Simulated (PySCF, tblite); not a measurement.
# Complex of zinc chloride and 3 × hydrogen fluoride

A gas-phase complex of zinc chloride and 3 × hydrogen fluoride; neutral, singlet. The structure comes from a short search (6 tight-binding starts) and was relaxed by PBE0-D3(BJ)/def2-SVPD; another way of binding may lie lower. Frequencies by PBE0-D3(BJ)/def2-SVPD show no clear imaginary mode.

| part | name | SMILES | atoms | charge | multiplicity |
| --- | --- | --- | --- | --- | --- |
| 1 | zinc chloride | [Cl][Zn][Cl] | 1–3 | 0 | 1 |
| 2 | hydrogen fluoride | F | 4–5 | 0 | 1 |
| 3 | hydrogen fluoride | F | 6–7 | 0 | 1 |
| 4 | hydrogen fluoride | F | 8–9 | 0 | 1 |

| atom | part | x (Å) | y (Å) | z (Å) |
| --- | --- | --- | --- | --- |
| Cl1 | 1 | 1.559 | -0.478 | 1.242 |
| Zn2 | 1 | -0.121 | 0.314 | 0.052 |
| Cl3 | 1 | -1.221 | 2.106 | -0.551 |
| F4 | 2 | -1.393 | -1.344 | 0.144 |
| H5 | 2 | -0.968 | -2.070 | 0.629 |
| F6 | 3 | 0.178 | 0.137 | -2.140 |
| H7 | 3 | -0.333 | 0.928 | -2.225 |
| F8 | 4 | -0.002 | -2.876 | 1.407 |
| H9 | 4 | 0.687 | -2.203 | 1.483 |

Contacts between parts, classed by geometry: H5···F8 1.479 Å (hydrogen bond, 163°); H9···Cl1 1.948 Å (hydrogen bond, 158°); Zn2···F4 2.092 Å (coordination); Zn2···F6 2.220 Å (coordination); H7···Cl3 2.231 Å (hydrogen bond, 126°).

Deforming the relaxed parts to their shape here costs 9.8 kcal/mol, which the interaction energies leave out.

Interaction energies are complex less parts, with the parts frozen as they stand in it; counterpoise-corrected, in kcal/mol (PySCF).

Give the interaction energy at each level run.


```csv
level,interaction,superposition error removed
wB97M-D3(BJ)/def2-SVPD,-41.03,-6.52
PBE0-D3(BJ)/def2-SVPD,-43.17,-6.73
```

What holds them together? Decompose the wB97M-D3(BJ)/def2-SVPD energy: frozen parts, their antisymmetrised product, then relaxation.

electrostatic -85.7, Pauli repulsion +99.8, orbital relaxation -57.7, dispersion correction -3.9 kcal/mol, which sum to the value before the counterpoise correction; the Pauli term holds the exchange-correlation of the frozen density too. Of the attraction, 58 % is electrostatic, 39 % is orbital relaxation, 3 % is dispersion correction.

The parts were also relaxed and run alone, at the levels used for the complex: shieldings by PBE0/pcSseg-1; core levels by delta-SCF with SCAN, pcX-2 on the ionised atom and pcseg-1 elsewhere, spin-free X2C (2p3/2 is the spin-free 2p value less a third of a first-order spin-orbit splitting).

Values alone: F4–H5 bond (Å): 0.920; shielding of H5 (ppm): 29.25; shielding of F8 (ppm): 410.5; shielding of H9 (ppm): 29.25; shielding of Cl1 (ppm): 1039.2; Cl1 2p3/2 core level (eV): 206.03; F4 1s core level (eV): 694.12; F8 1s core level (eV): 694.12.

What does binding change?


```
                 property   alone  in the complex  change
           F4–H5 bond (Å)   0.920           0.971  +0.051
    shielding of H5 (ppm)   29.25           20.90   -8.35
    shielding of F8 (ppm)   410.5           363.0   -47.5
    shielding of H9 (ppm)   29.25           22.57   -6.68
   shielding of Cl1 (ppm)  1039.2          1048.8    +9.6
Cl1 2p3/2 core level (eV)  206.03          206.14   +0.11
    F4 1s core level (eV)  694.12          694.52   +0.40
    F8 1s core level (eV)  694.12          694.25   +0.13
```

Density functionals tend to overstate the lengthening and the red shift of so strongly bound an X–H bond.

What are the binding energy from relaxed parts (wB97M-D3(BJ)/def2-SVPD), and ΔH and ΔG of association at 298.15 K and 1 atm?

-31.27 kcal/mol, -26.13 with zero-point energy; ΔH -28.5 and ΔG -2.1 kcal/mol, from harmonic vibrations by PBE0-D3(BJ)/def2-SVPD with low modes damped.

Timing: on one thread of Arm Neoverse V2, PBE0/pcSseg-1 NMR shielding in PySCF, 19 s. The hosts were shared with other jobs, which can slow a run.
